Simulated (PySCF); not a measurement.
## Multinuclear NMR of C4HF3O

Geometry (Å), atoms numbered from 1 in this order:
```xyz
9

O     3.0669   -0.6205    0.5143
C     2.3316    0.1130   -0.0896
C     0.8806    0.0236   -0.0238
C    -0.3285   -0.0234    0.0143
C    -1.7984   -0.0927    0.0637
F    -2.2235   -1.2782   -0.3610
F    -2.2356    0.0883    1.3058
F    -2.3448    0.8436   -0.7077
H     2.7097    0.9292   -0.7498
```

Method: B3LYP/pcJ-1 coupling constants, PBE0-D3(BJ)/def2-SVP geometry, NMR shieldings at PBE0/pcSseg-1/GIAO, in PySCF 2.14 (fast rotation and ring inversion assumed for equivalent nuclei, a single conformation, in vacuum, non-relativistic).

Problem. Predict the ¹⁹F NMR data.

Solution. 
```json
{"atoms": "F6/F7/F8", "environment": "fluorine of a CF3 group", "σ (ppm)": "240.9", "δ (ppm)": "-51.3"}
```

Shieldings were converted by a linear fit to measured shifts: ¹⁹F: δ = 160.63 − 0.942σ +14.9 on sp3 carbon (rms 6.9 ppm, 221 shifts, 7.7 ppm with the 5 outliers that the fit left out vs CFCl3, solution or neat liquid). A few per cent of atoms miss by over 2 rms, more outside the fitted compound classes. Couplings are scaled by factors fitted to measured values: ¹J(C,F) × 0.77 (rms 7.3 Hz), ²J(C,F) × 1.09 (rms 1.9 Hz, 5.0 with 1 outliers), ³J(C,F) × 1.48 (rms 1.3 Hz); all others are unscaled and can be 10–30 % off.

Couplings (the largest are listed; each averaged over equivalent pairs): ¹J(C5,F6) = -254.4 Hz, ²J(F6,F7) = 83.1 Hz, ²J(C4,F6) = 64.2 Hz, ³J(C3,F6) = 7.8 Hz.

On a 600 MHz spectrometer ¹⁹F resonates near 564.6 MHz, so 1 ppm is 564.6 Hz.

Problem. Where does ¹⁷O resonate?

Solution. 
```
atoms      environment  σ (ppm)  δ (ppm)
   O1  aldehyde oxygen   -450.2    665.6
```

Shieldings were converted by a linear fit to measured shifts: ¹⁷O: δ = 264.06 − 0.892σ (rms 13.4 ppm, 147 shifts, 14.2 ppm with the 1 outlier that the fit left out vs liquid water, solution or neat liquid). A few per cent of atoms miss by over 2 rms, more outside the fitted compound classes. Couplings are scaled by factors fitted to measured values: ¹J(C,F) × 0.77 (rms 7.3 Hz), ²J(C,F) × 1.09 (rms 1.9 Hz, 5.0 with 1 outliers), ³J(C,F) × 1.48 (rms 1.3 Hz); all others are unscaled and can be 10–30 % off.

Couplings (the largest are listed; each averaged over equivalent pairs; quadrupolar broadening usually hides them): ¹J(O1,C2) = 30.2 Hz, ²J(O1,H9) = -5.0 Hz, ²J(O1,C3) = -2.0 Hz, ³J(O1,C4) = -5.8 Hz.

On a 400 MHz spectrometer ¹⁷O resonates near 54.2 MHz, so 1 ppm is 54.2 Hz.

Wall time of the runs with 9 atoms in the input: PBE0/pcSseg-1 NMR shielding, 22 s; B3LYP/pcJ-1 indirect spin-spin coupling, 1.7 min. They ran on one thread of Arm Neoverse N1. Each time covers all that its run computed. The hosts were shared with other jobs, which can slow a run.
